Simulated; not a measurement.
The geometry has D4h symmetry (within 0.05 Å) and had no frequency check at the DFT level, so a distortion to lower symmetry isn't ruled out.

Cartesian coordinates (Å):
```xyz
57

Zn     0.0001    -0.0001    -0.0016
N      2.0071    -0.0004    -0.0007
N      2.4008     2.3998     0.0001
C      2.8001     1.1273     0.0001
C      2.7996    -1.1284    -0.0001
C      4.2059     0.7094     0.0014
C      4.2056    -0.7112     0.0013
C      5.4065     1.4329     0.0028
C      5.4059    -1.4351     0.0026
C      6.6068     0.7057     0.0041
C      6.6065    -0.7085     0.0040
H      5.3929     2.5324     0.0030
H      5.3918    -2.5347     0.0024
H      7.5675     1.2425     0.0054
H      7.5670    -1.2457     0.0050
N      0.0004     2.0071    -0.0006
N     -2.3998     2.4008    -0.0007
C     -1.1273     2.8001    -0.0006
C      1.1284     2.7996    -0.0004
C     -0.7094     4.2059    -0.0005
C      0.7112     4.2056    -0.0004
C     -1.4329     5.4065    -0.0005
C      1.4352     5.4059    -0.0003
C     -0.7057     6.6068    -0.0004
C      0.7085     6.6065    -0.0002
H     -2.5324     5.3930    -0.0004
H      2.5347     5.3918    -0.0004
H     -1.2425     7.5675    -0.0005
H      1.2457     7.5670    -0.0005
N     -2.0071     0.0005    -0.0019
N     -2.4008    -2.3997    -0.0026
C     -2.8001    -1.1273    -0.0023
C     -2.7997     1.1285    -0.0011
C     -4.2059    -0.7094    -0.0019
C     -4.2056     0.7112    -0.0010
C     -5.4065    -1.4329    -0.0020
C     -5.4059     1.4351    -0.0001
C     -6.6068    -0.7058    -0.0011
C     -6.6065     0.7085    -0.0002
H     -5.3928    -2.5324    -0.0027
H     -5.3919     2.5347     0.0006
H     -7.5675    -1.2426    -0.0012
H     -7.5670     1.2457     0.0005
N     -0.0004    -2.0071    -0.0021
N      2.3998    -2.4008    -0.0004
C      1.1273    -2.8001    -0.0012
C     -1.1285    -2.7996    -0.0022
C      0.7094    -4.2059    -0.0008
C     -0.7112    -4.2056    -0.0015
C      1.4329    -5.4065     0.0003
C     -1.4352    -5.4059    -0.0011
C      0.7057    -6.6068     0.0008
C     -0.7085    -6.6065     0.0000
H      2.5324    -5.3929     0.0010
H     -2.5347    -5.3918    -0.0016
H      1.2426    -7.5675     0.0017
H     -1.2457    -7.5670     0.0004
```
Charge 0, multiplicity 1.

Question: Give the HOMO–LUMO gap, LUMO, dipole moment, total energy and charge on the central atom (Mulliken) at the level PBE0-D3(BJ)/def2-SVP // PBE-D3(BJ)/def2-SVP.

Answer: 
```yaml
HOMO–LUMO gap: 2.37 eV
LUMO: -3.00 eV
dipole_moment: 0.00 D
total_energy: -3443.1389 Ha
charge on the central atom (Mulliken): 0.85 e
```
